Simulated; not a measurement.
Program: an electronic-structure code.

Input:

```yaml
crystal:
  periodic: [false, false, false]
  atoms:
    - { symbol: Ta, position_ang: [0.117814, 0.546132, -0.051752] }
    - { symbol: "N", position_ang: [2.053959, 0.614343, -0.380612] }
    - { symbol: H, position_ang: [2.793184, 0.653496, 0.328385] }
    - { symbol: H, position_ang: [2.460723, 0.591172, -1.323602] }
    - { symbol: "N", position_ang: [-0.156615, 0.550947, 1.918066] }
    - { symbol: H, position_ang: [-0.353036, -0.302366, 2.453921] }
    - { symbol: H, position_ang: [-0.435028, 1.389475, 2.439331] }
    - { symbol: F, position_ang: [-0.905325, 0.479843, -1.661962] }
    - { symbol: F, position_ang: [-0.333032, 2.399557, 0.083994] }
    - { symbol: F, position_ang: [-0.18205, -1.344102, 0.121134] }
    - { symbol: Si, position_ang: [1.569613, -3.418452, 1.77573] }
    - { symbol: H, position_ang: [0.810403, -4.165042, 0.720175] }
    - { symbol: H, position_ang: [2.428403, -4.383843, 2.547954] }
    - { symbol: H, position_ang: [0.617047, -2.764752, 2.738897] }
    - { symbol: H, position_ang: [2.457739, -2.377105, 1.15564] }
magnetization:
  spin_polarized: true
  initial_magnetization: 1
basis:
  gaussian: { orbitals: def2-SVP }
hamiltonian:
  xc: pbe
neb:
  order_check: false
  images: 5
  f_tol: 0.05
  max_iterations: 8
  final_atoms:
    - { symbol: Ta, position_ang: [-0.03179762, -0.35362923, 0.20736008] }
    - { symbol: "N", position_ang: [2.2944047, 0.05184764, 0.33971871] }
    - { symbol: H, position_ang: [2.44675308, 1.06229775, 0.19530965] }
    - { symbol: H, position_ang: [2.77674881, -0.44073246, -0.42597372] }
    - { symbol: "N", position_ang: [-0.36383317, 0.17465388, 2.1229509] }
    - { symbol: H, position_ang: [-0.75938685, -0.43264582, 2.85290555] }
    - { symbol: H, position_ang: [-0.13756003, 1.08301166, 2.54635558] }
    - { symbol: F, position_ang: [0.49727455, -0.73097131, -1.61380179] }
    - { symbol: F, position_ang: [0.2357492, 1.53814014, -0.09056498] }
    - { symbol: F, position_ang: [-1.68043281, -1.25234459, 0.00155181] }
    - { symbol: Si, position_ang: [1.05006663, -2.63399209, 1.19846467] }
    - { symbol: H, position_ang: [0.10222917, -3.33000841, 2.15177039] }
    - { symbol: H, position_ang: [1.45000991, -3.6559497, 0.15567015] }
    - { symbol: H, position_ang: [2.31179394, -2.37755009, 2.00718788] }
    - { symbol: H, position_ang: [2.75177947, -0.23282438, 1.21639411] }
  initial_path:
    images:
      - { positions_ang: [[0.117814, 0.546132, -0.051752], [2.053959, 0.614343, -0.380612], [2.793184, 0.653496, 0.328385], [2.460723, 0.591172, -1.323602], [-0.156615, 0.550947, 1.918066], [-0.353036, -0.302366, 2.453921], [-0.435028, 1.389475, 2.439331], [-0.905325, 0.479843, -1.661962], [-0.333032, 2.399557, 0.083994], [-0.18205, -1.344102, 0.121134], [1.569613, -3.418452, 1.77573], [0.810403, -4.165042, 0.720175], [2.428403, -4.383843, 2.547954], [0.617047, -2.764752, 2.738897], [2.457739, -2.377105, 1.15564]] }
      - { positions_ang: [[0.07039497, 0.35868427, -0.03095806], [2.19763325, 0.41558881, -0.26398587], [2.87358928, 0.27480798, 0.46055489], [2.63892226, 0.57185154, -1.1503447], [-0.10074132, 0.36553805, 2.00214775], [-0.30658517, -0.49836371, 2.53879979], [-0.2056547, 1.2213713, 2.52352359], [-0.62225585, 0.31123582, -1.74766985], [-0.55941889, 2.14698053, 0.06214618], [-0.44345043, -1.46294054, 0.09229414], [1.35722298, -3.0434787, 1.66784114], [0.5816996, -3.93026435, 0.85064438], [2.3940796, -3.77127532, 2.06371199], [0.69031954, -2.52246238, 2.78804792], [2.37804388, -1.96797031, 1.0085457]] }
      - { positions_ang: [[0.02297593, 0.17123654, -0.01016412], [2.34130751, 0.21683462, -0.14735973], [2.95399457, -0.10388004, 0.59272479], [2.81712153, 0.55253108, -0.9770874], [-0.04486765, 0.18012911, 2.08622949], [-0.26013434, -0.69436141, 2.62367858], [0.0237186, 1.0532676, 2.60771619], [-0.33918671, 0.14262863, -1.83337769], [-0.78580578, 1.89440406, 0.04029836], [-0.70485086, -1.58177908, 0.06345428], [1.14483296, -2.66850539, 1.55995228], [0.3529962, -3.6954867, 0.98111376], [2.3597562, -3.15870764, 1.57946997], [0.76359207, -2.28017275, 2.83719885], [2.29834876, -1.55883562, 0.86145139]] }
      - { positions_ang: [[-0.0244431, -0.01621119, 0.01062981], [2.48498176, 0.01808043, -0.0307336], [3.03439985, -0.48256806, 0.72489468], [2.99532079, 0.53321063, -0.80383009], [0.01100603, -0.00527984, 2.17031124], [-0.2136835, -0.89035912, 2.70855736], [0.2530919, 0.8851639, 2.69190878], [-0.05611756, -0.02597855, -1.91908554], [-1.01219267, 1.64182759, 0.01845054], [-0.9662513, -1.70061762, 0.03461442], [0.93244294, -2.29353209, 1.45206343], [0.1242928, -3.46070905, 1.11158314], [2.3254328, -2.54613996, 1.09522796], [0.83686461, -2.03788313, 2.88634977], [2.21865365, -1.14970093, 0.71435709]] }
      - { positions_ang: [[-0.02689461, -0.12868387, 0.07620657], [2.42145608, 0.02933616, 0.0927505], [2.83851759, 0.03238721, 0.54836634], [2.92246347, 0.20856293, -0.67787797], [-0.11394037, 0.05469807, 2.15452446], [-0.39558462, -0.73778802, 2.75667343], [0.12287459, 0.95111315, 2.64339105], [0.12834648, -0.26097614, -1.81732429], [-0.59621205, 1.60726511, -0.01788797], [-1.2043118, -1.55119327, 0.02359355], [0.97165084, -2.40701876, 1.36753051], [0.11693826, -3.41714217, 1.45831222], [2.03362517, -2.91607654, 0.78204202], [1.32850772, -2.15110545, 2.59329581], [2.39636225, -0.84407541, 0.88170276]] }
      - { positions_ang: [[-0.02934612, -0.24115655, 0.14178332], [2.35793039, 0.0405919, 0.21623461], [2.64263534, 0.54734248, 0.371838], [2.84960614, -0.11608476, -0.55192584], [-0.23888677, 0.11467597, 2.13873768], [-0.57748573, -0.58521692, 2.80478949], [-0.00734272, 1.01706241, 2.59487331], [0.31281051, -0.49597372, -1.71556304], [-0.18023142, 1.57270262, -0.05422647], [-1.4423723, -1.40176893, 0.01257268], [1.01085873, -2.52050543, 1.28299759], [0.10958372, -3.37357529, 1.80504131], [1.74181754, -3.28601312, 0.46885609], [1.82015083, -2.26432777, 2.30024184], [2.57407086, -0.5384499, 1.04904844]] }
      - { positions_ang: [[-0.03179762, -0.35362923, 0.20736008], [2.2944047, 0.05184764, 0.33971871], [2.44675308, 1.06229775, 0.19530965], [2.77674881, -0.44073246, -0.42597372], [-0.36383317, 0.17465388, 2.1229509], [-0.75938685, -0.43264582, 2.85290555], [-0.13756003, 1.08301166, 2.54635558], [0.49727455, -0.73097131, -1.61380179], [0.2357492, 1.53814014, -0.09056498], [-1.68043281, -1.25234459, 0.00155181], [1.05006663, -2.63399209, 1.19846467], [0.10222917, -3.33000841, 2.15177039], [1.45000991, -3.6559497, 0.15567015], [2.31179394, -2.37755009, 2.00718788], [2.75177947, -0.23282438, 1.21639411]] }
```

Command:

```bash
$ dft run input.yaml --threads 4 --pin off --max-ram 5120MiB --backend cpu --events-out ev --progress --plain --runs-dir out
```

Problem. What happens when this is run?

Solution. The program refused the input.

```
Error: a molecule whose nuclei and cores have a total charge of 76 cannot have a net charge of 0 together with 1 unpaired electrons
```

Run time: the PBE/def2-SVP path search behind this (15 atoms in its input) lasted 0.03 s of wall time on 4 threads of Arm Neoverse V2. The host was shared, and the program was a development build.
